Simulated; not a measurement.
The numbers below are computed, except where a source is named.
All-electron atom: the dysprosium ion Dy2+ in [Xe] 4f9.75 5f0.25 (fractional occupations, a model configuration). Level of theory: scalar-relativistic Kohn-Sham, B86b exchange with PBE correlation, spin-polarised, spherical densities, finite nucleus; open shells are filled with parallel spins first (spin-orbit coupling, left out, can overturn this in heavy ions); Fermi nuclear charge, rms radius 5.2218 fm (a radial shooting solver on a logarithmic mesh with Libxc functionals).

Radial electron density D(r) = 4 pi r^2 rho(r):

```
   r/bohr * D(r) (the largest magnitude, 118, reaches the edge; | marks zero)
 0.002025 |      *
 0.002396 |       *
 0.002811 |          *
 0.003299 |            *
 0.003903 |               *
  0.00458 |                   *
 0.005375 |                      *
 0.006358 |                           *
 0.007461 |                               *
 0.008755 |                                  *
  0.01036 |                                      *
  0.01215 |                                        *
  0.01438 |                                        *
  0.01687 |                                        *
   0.0198 |                                      *
  0.02342 |                                     *
  0.02749 |                                    *
  0.03225 |                                    *
  0.03816 |                                        *
  0.04478 |                                             *
  0.05255 |                                                   *
  0.06216 |                                                      *
  0.07294 |                                                     *
  0.08629 |                                                *
   0.1013 |                                           *
   0.1188 |                                         *
   0.1406 |                                           *
    0.165 |                                               *
   0.1936 |                                               *
    0.229 |                                         *
   0.2687 |                              *
   0.3179 |                      *
    0.373 |                     *
   0.4378 |                       *
   0.5178 |                         *
   0.6077 |                     *
   0.7131 |               *
   0.8436 |          *
     0.99 |       *
    1.162 |     *
    1.374 |    *
    1.613 |  *
    1.908 | *
    2.239 |*
    2.627 *
    3.108 *
    3.647 *
     4.28 *
    5.063 *
    5.941 *
    6.972 *
    8.248 *
    9.679 *
    11.45 *
    13.44 *
    15.77 *
```

D(r) has 5 maxima, at r = 0.0145, 0.0652, 0.182, 0.498, 6.18 bohr, and minima at 0.0279, 0.119, 0.353, 4.60 bohr, inside which lie 1.93, 11.13, 29.41, 63.79 electrons.

Cost: the run behind this took 0.47 s on one thread (processor not recorded).
